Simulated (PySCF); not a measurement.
**A survey of $^{33}$S NMR shifts**

Method: geometry from GFN2-xTB, σ from GIAO-PBE0/pcSseg-1, in PySCF 2.14.0 with density-fitted response routines (non-relativistic, fast rotation and ring inversion assumed for equivalent nuclei, one computed conformer, isolated molecule).

Shieldings were converted by a linear fit to measured shifts: $^{33}$S: δ = 158.28 − 0.937σ (rms 33.3 ppm, 20 shifts vs sulfate, solution or neat liquid). Occasional misses reach two or three times the rms, and more in compound classes unlike the fitted ones.

**Question.** Give the $^{33}$S shifts of `CSc1cscp1`, `F[Si@@H]([SiH3])S[SiH3]`, `[SiH3]S[SiH2][SiH2]c1cccs1`.

**Answer.** 
```
                                                   compound                environment  δ (ppm)
                  [CH3:1][S:2][c:3]1[cH:4][s:5][cH:6][p:7]1   S5: aromatic ring sulfur        8
                  [CH3:1][S:2][c:3]1[cH:4][s:5][cH:6][p:7]1         S2: sulfide sulfur     -277
                                    F[Si@@H]([SiH3])S[SiH3]      sulfur bonded to 2 Si     -536
[SiH3:1][S:2][SiH2:3][SiH2:4][c:5]1[cH:6][cH:7][cH:8][s:9]1   S9: aromatic ring sulfur      -59
[SiH3:1][S:2][SiH2:3][SiH2:4][c:5]1[cH:6][cH:7][cH:8][s:9]1  S2: sulfur bonded to 2 Si     -652
```

**Question.** Order these by $^{33}$S shift, lowest first.
A. CCc1cc(S[SiH3])n[nH]1
B. CNc1cc(OC)sc1C
C. CC[C@@H](F)C=S
D. CS[SiH2]CF

**Answer.** D (-534 ppm, sulfur bonded to C, Si), A (-444 ppm, sulfur bonded to C, Si), B (-171 ppm, aromatic ring sulfur), C (700 ppm, thione sulfur).

Timing: 7 timed runs behind this (PBE0/pcSseg-1 NMR shielding; inputs of 12 to 21 atoms) took 15 s to 1.8 min of wall time each (median 51 s), on one thread of various Arm Neoverse and Intel Xeon processors (where recorded). Some hosts were shared, so the times are rough.
